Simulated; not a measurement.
Species: the cadmium ion Cd4+. Configuration: [Kr] 4d8 (the NIST ground configuration). Method: Dirac Kohn-Sham, PBE, spin-unpolarised, spherical densities, finite nucleus; open shells are shared between the two j in proportion to 2j + 1; Fermi nuclear charge, rms radius 4.6087 fm; computed with a radial shooting solver on a logarithmic mesh with Libxc functionals.

Unscreened Slater integrals over Kohn-Sham orbitals (eV). Large and small components are both included.

F0(4d5/2,4d5/2): 21.251
F2(4d5/2,4d5/2): 10.748
F4(4d5/2,4d5/2): 7.0928
F0(4d5/2,4d3/2): 21.358
F2(4d5/2,4d3/2): 10.799
G2(4d5/2,4d3/2): 10.793
G4(4d5/2,4d3/2): 7.1230
F0(4d5/2,4p3/2): 23.162
F2(4d5/2,4p3/2): 11.671
G1(4d5/2,4p3/2): 14.796
G3(4d5/2,4p3/2): 9.1137
F0(4d5/2,4p1/2): 23.433
G3(4d5/2,4p1/2): 9.0619
F0(4d3/2,4d3/2): 21.467
F2(4d3/2,4d3/2): 10.854
F0(4d3/2,4p3/2): 23.302
F2(4d3/2,4p3/2): 11.769
G1(4d3/2,4p3/2): 14.942
G3(4d3/2,4p3/2): 9.2077
F0(4d3/2,4p1/2): 23.580
G1(4d3/2,4p1/2): 14.911
F0(4p3/2,4p3/2): 25.696
F2(4p3/2,4p3/2): 13.505
F0(4p3/2,4p1/2): 26.075
G2(4p3/2,4p1/2): 13.657
F0(4p1/2,4p1/2): 26.477

The calculation behind this took 0.1 s on one thread of Arm Neoverse V2. The host was shared with other jobs, which can slow a run.
